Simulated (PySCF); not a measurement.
From one molecule to another.

First species: methylenesilane, CH4Si.
Bonds: C1–Si2 (double). Hydrogens: H3, H4 on C1; H5, H6 on Si2.

Second species: C₄GaN₄ (charge -1).
Geometry (PBE0-D3(BJ)/def2-SVP, Å), atoms numbered from 1 in this order:
```
atom  x, y, z in Å
N1    -0.3580   -2.5770   -3.1525
C2    -0.4495   -1.7661   -2.3261
Ga3   -0.6116   -0.3944   -0.9166
C4     1.1236   -0.1551   -0.0081
N5     2.1413   -0.0091    0.5321
C6    -1.9562   -0.9811    0.4022
N7    -2.7459   -1.3290    1.1793
C8    -1.1745    1.3175   -1.7217
N9    -1.5059    2.3230   -2.1991
```

Levels: CAM-B3LYP/def2-SVPD for HOMO energy, LUMO energy, HOMO–LUMO gap, static isotropic polarisability and electronic spatial extent ⟨r²⟩ about the centre of nuclear charge; TDDFT CAM-B3LYP/def2-SVPD for lowest singlet excitation; TDA CAM-B3LYP/def2-SVPD for lowest triplet excitation (Tamm–Dancoff). Geometries: PBE0-D3(BJ)/def2-SVP. Each species is one conformer at its optimised geometry, gas phase, non-relativistic unless stated; the electronic structure was computed with PySCF and density fitting.

Which of the two has the higher HOMO–LUMO gap, and by how much?

The second: 11.55 eV against 7.67 eV, a difference of 3.88 eV.

Which has the higher T1 energy?

The second: 5.99 eV against 2.64 eV, a difference of 3.35 eV.

Which of the two has the higher LUMO energy, and by how much?

The second: 3.77 eV against -0.14 eV, a difference of 3.91 eV.

Which of the two has the higher ⟨r²⟩, and by how much?

The second: 1511 bohr² against 143 bohr², a difference of 1368 bohr².

Which has the higher S1 energy?

The second: 7.21 eV against 5.17 eV, a difference of 2.04 eV.

Which has the higher static isotropic polarisability?

The second: 86.0 au against 45.9 au, a difference of 40.1 au.

On the first: The vertical singlet–triplet gap S1 − T1 is 2.53 eV (TDDFT singlet less Tamm–Dancoff triplet; S1: HOMO→LUMO, weight 0.97; T1: HOMO→LUMO, weight 0.97). The principal polarisabilities are 37.9, 40.2 and 59.5 au; their mean is the isotropic value.

On the second: The vertical singlet–triplet gap S1 − T1 is 1.22 eV (TDDFT singlet less Tamm–Dancoff triplet). The polarisability is 12.74 Å³ as a volume (1 au = 0.148185 Å³), or 1.02 au for each of the 84 electrons. Relativistic effects, spin–orbit coupling among them, are left out although an element past zinc is present.

Cost: of two timed runs behind this (TDDFT CAM-B3LYP/def2-SVPD; inputs of 6 to 9 atoms), the shorter took 4.5 s of wall time and the longer 2.2 min, on one thread (processor not recorded).
